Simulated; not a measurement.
A relaxation, step by step

C₂H₉NSi, closed shell, PBE0-D4/def2-TZVP. Settings:

```yaml
hamiltonian: {xc: pbe0, dispersion: d4}
relax: {f_tol: 0.005, max_steps: 200}
```

Start, a step off a saddle point along its unstable mode:

```xyz
13
angstrom
Si -1.2007 0.1609 0.7552
C 0.5880 -0.4883 0.2185
C 0.9012 -0.5853 -1.2792
N -0.6633 1.7305 0.6092
H 0.2867 1.0785 0.4937
H -1.5248 -0.4535 2.0723
H -2.0606 -0.4595 -0.2637
H 1.5048 -0.3345 0.7996
H 0.2327 -1.4247 0.5874
H -0.0226 -0.7297 -1.8505
H 1.5636 -1.4361 -1.5041
H 1.3837 0.3198 -1.6778
H -0.9889 2.6219 1.0395
```

```csv
step,energy less the last (meV),largest force component (eV/Å)
1,2613.0,3.455
2,1663.4,3.749
3,847.5,1.940
4,398.7,1.318
5,175.3,0.805
6,71.2,0.885
7,37.0,0.280
8,12.2,0.127
9,7.6,0.159
10,1.7,0.125
11 (rejected trial),3.0,0.258
12,0.3,0.049
13,0.0,0.011
14,0.0,0.003
```

Step 10, positions (Å) and forces (eV/Å):

```tsv
atom	x	y	z	Fx	Fy	Fz
Si1	-0.934	0.122	0.755	0.125	0.021	0.024
C2	0.511	-0.910	0.161	-0.040	-0.026	0.028
C3	0.885	-0.695	-1.302	-0.003	-0.014	0.024
N4	-0.546	1.795	0.594	-0.054	0.033	-0.009
H5	0.194	2.202	1.144	-0.025	-0.031	-0.020
H6	-1.240	-0.307	2.156	-0.024	0.004	-0.004
H7	-2.156	-0.105	-0.068	0.032	0.017	-0.006
H8	1.368	-0.688	0.810	-0.019	0.013	-0.004
H9	0.269	-1.963	0.355	0.008	0.009	-0.033
H10	0.062	-0.972	-1.965	-0.018	-0.017	-0.016
H11	1.753	-1.295	-1.586	0.010	-0.007	-0.023
H12	1.121	0.352	-1.503	-0.001	0.013	0.026
H13	-1.286	2.464	0.449	0.010	-0.015	0.012
```

Last step (14):

Si1  (-0.923, 0.124, 0.757)
C2  (0.515, -0.917, 0.166)
C3  (0.883, -0.695, -1.298)
N4  (-0.549, 1.799, 0.586)
H5  (0.196, 2.209, 1.126)
H6  (-1.248, -0.298, 2.156)
H7  (-2.135, -0.105, -0.079)
H8  (1.374, -0.702, 0.814)
H9  (0.265, -1.968, 0.351)
H10  (0.055, -0.965, -1.959)
H11  (1.749, -1.294, -1.593)
H12  (1.119, 0.354, -1.490)
H13  (-1.301, 2.458, 0.465)
(Å)

The run took about 33 s on 4 CPU threads of an Arm Neoverse V2 (shared host).
